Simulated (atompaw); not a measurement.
# PBE PAW (atompaw) dataset for oxygen (O), non-relativistic all-electron reference.

Input for atompaw 4.2.0.5:

```
O 8
GGA-PBE loggrid 1500 logderivrange -4 5 226
2 2 0 0 0 0
2 1 3.75
0 0 0
c
v
v
2
1.35 1.25 1.35 0.90
y
-1.1
n
y
1.55
n
y
0.25
y
1.9
n
custom polynom vanderbiltortho besselshape
3 0 troulliermartins
1.35
1.35
1.35
1.25
1.35
1.35
PWSCFOUT
UPFDX 0.0125d0 UPFXMIN -7.d0 UPFZMESH 8.d0
END
```

Command:

```bash
atompaw < O.input > O.log
```

Output (summary file):

```
Completed calculations for O (AE)

 Exchange-correlation type: GGA, Perdew-Burke-Ernzerhof

 Radial integration grid is logarithmic
 r0 =   9.4606701E-04 h =   7.5685361E-03   n =      1500 rmax =   8.0000000E+01

 Non-relativistic calculation

 AEatom converged in  28 iterations
   nz     =   8.00
   delta  =       4.614932563559E-17

 All Electron Orbital energies:
  n  l      occupancy      energy
  1  0      2.0000000E+00 -3.8104617E+01
  2  0      2.0000000E+00 -2.0223123E+00
  2  1      3.7500000E+00 -9.2153261E-01

 Total energy
   Total                    :     -149.69255489664536

 ---
 Completed calculations for O (SC)

 Exchange-correlation type: GGA, Perdew-Burke-Ernzerhof

 Radial integration grid is logarithmic
 r0 =   9.4606701E-04 h =   7.5685361E-03   n =      1500 rmax =   8.0000000E+01

 Non-relativistic calculation

 SCatom converged in   2 iterations
   nz     =   8.00
   delta  =       6.735403746764E-19

 Valence Electron Orbital energies:
  n  l      occupancy      energy
   2  0      2.0000000E+00 -2.0223123E+00
   2  1      3.7500000E+00 -9.2153261E-01

 Total energy
   Total                    :     -149.69255489713518
   Valence                  :      -40.93188119557612

 PAW parameters:
       lmax =            2
         rc =    1.3524235598535161
        irc =          961
   rc_shape =    1.2537735582579268
    rc_vloc =    1.3524235598535161
    rc_core =   0.90521799010107307
   Vloc: Norm-conserving Troullier-Martins with l= 3;e=   0.0000E+00
   Projector type: polynomial pseudization + Vanderbilt ortho.
   Bessel compensation charge shape zeroed at   1.2538E+00

 Number of basis functions     6
 No.   n  nodes  l      Energy         Cp coeff         Occ
  1    2    1    0   -0.2022312E+01  0.6153405E+03  0.2000000E+01
  2  999    2    0   -0.1100000E+01  0.1313899E+03  0.0000000E+00
  3    2    0    1   -0.9215326E+00 -0.1412559E+02  0.3750000E+01
  4  999    1    1    0.1550000E+01 -0.5848745E-01  0.0000000E+00
  5  999    0    2    0.2500000E+00 -0.2177980E+04  0.0000000E+00
  6  999    1    2    0.1900000E+01 -0.1210143E+04  0.0000000E+00

 Eigenvalues of overlap operator (in the basis of projectors):
    1        3.10613489E-02
    2        2.47233425E-01
    3        6.61819024E+00
    4        3.29093025E+01
    5        1.16967018E+03
    6        7.02185993E+03

 Orbital leakage outside PAW augmentation regions
   orb  is_core?  %out_of_sphere
   1 0    T           0.00
   2 0    F          27.55
   2 1    F          33.91

 Summary of PAW energies
   Total valence energy     :    -40.93188145482233
   Smooth energy            :     21.19569480720415
   One center               :    -62.12757626202648
   Smooth kinetic           :     14.80259660125092
   Vloc energy              :     -0.21824209719884
   Smooth exch-corr         :     -5.52720578858610
   One-center xc            :    -10.81023435044944
```

The run took about 0.47 s on one core of a shared server CPU.
